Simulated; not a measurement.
## Nudged elastic band run: SiB₉H₄N₉

Input file:

```yaml
crystal:
  lattice:
    - [7.53, 0.0, 0.0]
    - [-3.765, 6.521171, 0.0]
    - [0.0, 0.0, 12.0]
  atoms:
    - { symbol: B, position: [-0.02640817, -0.01427227, 0.07507163] }
    - { symbol: "N", position: [0.19581313, 0.0968064, 0.07528297] }
    - { symbol: B, position: [-0.02639606, 0.31906364, 0.07505799] }
    - { symbol: "N", position: [0.19587781, 0.43019782, 0.0750785] }
    - { symbol: B, position: [-0.02646287, 0.65232797, 0.07502892] }
    - { symbol: "N", position: [0.19571628, 0.76345567, 0.07451379] }
    - { symbol: B, position: [0.30688708, -0.01434001, 0.07505963] }
    - { symbol: "N", position: [0.52914732, 0.09671637, 0.07510593] }
    - { symbol: B, position: [0.30696461, 0.31901999, 0.0750248] }
    - { symbol: "N", position: [0.52917265, 0.43003972, 0.07443054] }
    - { symbol: B, position: [0.30668039, 0.65228051, 0.07463343] }
    - { symbol: "N", position: [0.52914625, 0.76343526, 0.07426715] }
    - { symbol: B, position: [0.64041682, -0.01409473, 0.07462683] }
    - { symbol: "N", position: [0.86254382, 0.09688875, 0.07455551] }
    - { symbol: B, position: [0.64029199, 0.31899077, 0.07503887] }
    - { symbol: "N", position: [0.86248389, 0.4301341, 0.07517043] }
    - { symbol: B, position: [0.64033416, 0.65217768, 0.07456631] }
    - { symbol: "N", position: [0.86241447, 0.76346823, 0.07506591] }
    - { symbol: Si, position: [0.52958951, 0.76216122, 0.34032976] }
    - { symbol: H, position: [0.52237281, 0.57163629, 0.29865049] }
    - { symbol: H, position: [0.72013138, 0.94603471, 0.29902779] }
    - { symbol: H, position: [0.34569461, 0.76934709, 0.29968473] }
    - { symbol: H, position: [0.53021972, 0.76166561, 0.4648508] }
basis:
  ecutwfc: 420.0
kpoints:
  mp_grid: { grid: [2, 2, 1] }
hamiltonian:
  xc: lda
  pseudopotentials: { kind: paw, paw: { folder: soft_1 } }
scf:
  occupations: { method: gaussian, width: 0.05 }
  lower_state_search: "off"
neb:
  images: 5
  f_tol: 0.03
  initial_path: idpp
  max_iterations: 63
  final_atoms:
    - { symbol: B, position: [-0.02004554, -0.00389227, 0.07728701] }
    - { symbol: "N", position: [0.19727978, 0.1027291, 0.08119477] }
    - { symbol: B, position: [-0.02084704, 0.33148644, 0.07763372] }
    - { symbol: "N", position: [0.19827525, 0.44180498, 0.08702467] }
    - { symbol: B, position: [-0.02311461, 0.66196395, 0.07071647] }
    - { symbol: "N", position: [0.19930497, 0.77311894, 0.07243861] }
    - { symbol: B, position: [0.30796794, -0.00389574, 0.07727292] }
    - { symbol: "N", position: [0.53298438, 0.1075974, 0.08002145] }
    - { symbol: B, position: [0.30833682, 0.32487545, 0.12200309] }
    - { symbol: "N", position: [0.53536731, 0.44180754, 0.08707095] }
    - { symbol: B, position: [0.30126341, 0.6565437, 0.0848154] }
    - { symbol: "N", position: [0.53359989, 0.77537483, 0.10944332] }
    - { symbol: B, position: [0.6482483, 0.00466873, 0.08479446] }
    - { symbol: "N", position: [0.86643995, 0.10760109, 0.08002904] }
    - { symbol: B, position: [0.64414305, 0.33147706, 0.07764401] }
    - { symbol: "N", position: [0.8662228, 0.44063418, 0.07172899] }
    - { symbol: B, position: [0.64710815, 0.65655164, 0.08484117] }
    - { symbol: "N", position: [0.86563904, 0.77312493, 0.07247367] }
    - { symbol: Si, position: [0.53610327, 0.78053757, 0.26402873] }
    - { symbol: H, position: [0.30372813, 0.31578566, 0.2259299] }
    - { symbol: H, position: [0.75744592, 0.8955898, 0.29482859] }
    - { symbol: H, position: [0.42991009, 0.89572525, 0.29473759] }
    - { symbol: H, position: [0.42652218, 0.56149834, 0.30001476] }
  order_check: true
```

Run as:

```bash
$ dft run input.yaml --threads 1 --pin off --max-ram 3072MiB --backend cpu --events-out ev --progress --plain --runs-dir out
```

Output, in part (warnings, iteration lines):

```
NEB end point (image 0): max|allowed force component| = 1.422e-2 eV/Å (the criterion of neb.relax_end_points is 1.000e-2)
NEB end point (image 6): max|allowed force component| = 2.360e-2 eV/Å (the criterion of neb.relax_end_points is 1.000e-2)
NEB iter   1: max|band force component| = 3.028e0 eV/Å  barrier→ = 3.6192 eV  barrier← = 1.6338 eV  Δτ_max = 0.2000 Å  (68 SCF iters)
NEB iter   2: max|band force component| = 2.280e0 eV/Å  barrier→ = 3.0018 eV  barrier← = 1.0164 eV  Δτ_max = 0.2000 Å  (41 SCF iters)
NEB iter   3: max|band force component| = 2.196e0 eV/Å  barrier→ = 2.6956 eV  barrier← = 0.7102 eV  Δτ_max = 0.1009 Å  (39 SCF iters)
NEB iter   4: max|band force component| = 7.765e-1 eV/Å  barrier→ = 2.5834 eV  barrier← = 0.5980 eV  Δτ_max = 0.2000 Å  (37 SCF iters)
NEB iter   5: max|band force component| = 8.393e-1 eV/Å  barrier→ = 2.4298 eV  barrier← = 0.4444 eV  Δτ_max = 0.0894 Å  (36 SCF iters)
NEB iter   6: max|band force component| = 6.543e-1 eV/Å  barrier→ = 2.3696 eV  barrier← = 0.3842 eV  CI = image 4  Δτ_max = 0.1020 Å  (33 SCF iters)
NEB iter   7: max|band force component| = 2.571e-1 eV/Å  barrier→ = 2.4901 eV  barrier← = 0.5047 eV  CI = image 4  Δτ_max = 0.1677 Å  (35 SCF iters)
NEB iter   8: max|band force component| = 3.813e-1 eV/Å  barrier→ = 2.5020 eV  barrier← = 0.5166 eV  CI = image 4  Δτ_max = 0.0849 Å  (35 SCF iters)
[... lines left out ...]
NEB iter  15: max|band force component| = 1.545e-1 eV/Å  barrier→ = 2.2171 eV  barrier← = 0.2317 eV  CI = image 4  Δτ_max = 0.1983 Å  (34 SCF iters)
NEB iter  16: max|band force component| = 8.849e-2 eV/Å  barrier→ = 2.2152 eV  barrier← = 0.2298 eV  CI = image 4  Δτ_max = 0.1216 Å  (31 SCF iters)
NEB iter  17: max|band force component| = 4.250e-2 eV/Å  barrier→ = 2.2138 eV  barrier← = 0.2284 eV  CI = image 4  Δτ_max = 0.0678 Å  (30 SCF iters)
```

It converged. Neighbouring images differ by up to 1.6 eV, so the band resolves the path poorly. By the program's own check the climbing image is of a kind that is not told: the force calls were inconclusive, a negative curvature could not be distinguished from the path's own, the only one lies far off the path, or fixed occupations may fill a level only in part (lowest curvatures found: -1.46 and 0.16 eV/Å²). Limits of this set-up: slab without dipole correction, no dispersion correction for a molecule that may bind weakly, PAW files made for another functional.

Final band (atoms are numbered from 1 in the order of the input):

```tsv
image	path coordinate (Å)	energy (eV)	Si19–H20 (Å)	B9–H20 (Å)	N12–Si19 (Å)
0	0.00	0.00	1.49	3.22	3.19
1	1.22	0.04	1.49	2.87	3.35
2	2.44	0.10	1.49	2.61	3.43
3	3.66	0.65	1.49	2.10	2.92
4	4.88	2.21	1.81	1.44	2.05
5	6.45	2.00	2.95	1.25	1.85
6	8.01	1.99	3.07	1.25	1.86
```

Time of the run: 11 min on 1 thread of AMD EPYC 7R43 64-Core Processor (Zen 3) (shared host), peak memory 1.1 GiB.
